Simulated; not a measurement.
Polarisabilities and homonuclear dispersion coefficients (atomic units). Level of theory: non-relativistic Kohn-Sham, LB94 model potential, spin-unpolarised, spherical densities, point nucleus (a radial shooting solver on a logarithmic mesh with Libxc functionals). Response by self-consistent Sternheimer equations with the Hartree and adiabatic LDA kernel. "Uncoupled" leaves out the induced potential. Quadrupole and octupole values are given only where no p, d or f shell is open. The Sternheimer factor gamma scales a distant field gradient at the nucleus by 1 - gamma.

Ne: configuration [Ne]; alpha1 (bohr^3) 2.591; alpha1, uncoupled 2.982; alpha2 (bohr^5) 7.249; alpha3 (bohr^7) 40.84; C6 6.104; C8 85.24; Sternheimer gamma -9.41; recommended alpha1 2.6611 +/- 3e-05
Mg2+: configuration [Ne]; alpha1 (bohr^3) 0.4979; alpha1, uncoupled 0.5653; alpha2 (bohr^5) 0.5740; alpha3 (bohr^7) 1.162; C6 0.6014; C8 3.554; Sternheimer gamma -3.56
Al3+: configuration [Ne]; alpha1 (bohr^3) 0.2790; alpha1, uncoupled 0.3143; alpha2 (bohr^5) 0.2370; alpha3 (bohr^7) 0.3406; C6 0.2609; C8 1.142; Sternheimer gamma -2.63
Si4+: configuration [Ne]; alpha1 (bohr^3) 0.1703; alpha1, uncoupled 0.1905; alpha2 (bohr^5) 0.1115; alpha3 (bohr^7) 0.1203; C6 0.1273; C8 0.4312; Sternheimer gamma -2.05
P5+: configuration [Ne]; alpha1 (bohr^3) 0.1105; alpha1, uncoupled 0.1228; alpha2 (bohr^5) 0.05769; alpha3 (bohr^7) 0.04857; C6 0.06770; C8 0.1831; Sternheimer gamma -1.67
S6+: configuration [Ne]; alpha1 (bohr^3) 0.07513; alpha1, uncoupled 0.08301; alpha2 (bohr^5) 0.03205; alpha3 (bohr^7) 0.02168; C6 0.03845; C8 0.08510; Sternheimer gamma -1.40
Cl7+: configuration [Ne]; alpha1 (bohr^3) 0.05301; alpha1, uncoupled 0.05825; alpha2 (bohr^5) 0.01884; alpha3 (bohr^7) 0.01048; C6 0.02303; C8 0.04251; Sternheimer gamma -1.20
Ar8+: configuration [Ne]; alpha1 (bohr^3) 0.03854; alpha1, uncoupled 0.04215; alpha2 (bohr^5) 0.01160; alpha3 (bohr^7) 0.005398; C6 0.01440; C8 0.02253; Sternheimer gamma -1.05

Recommended values: Schwerdtfeger and Nagle, table of static dipole polarisabilities (2023 update), measured or computed.

Run times: 8 timed runs behind this took 0.27 to 0.3 s of wall time each (median 0.29 s), on one thread (processor not recorded).
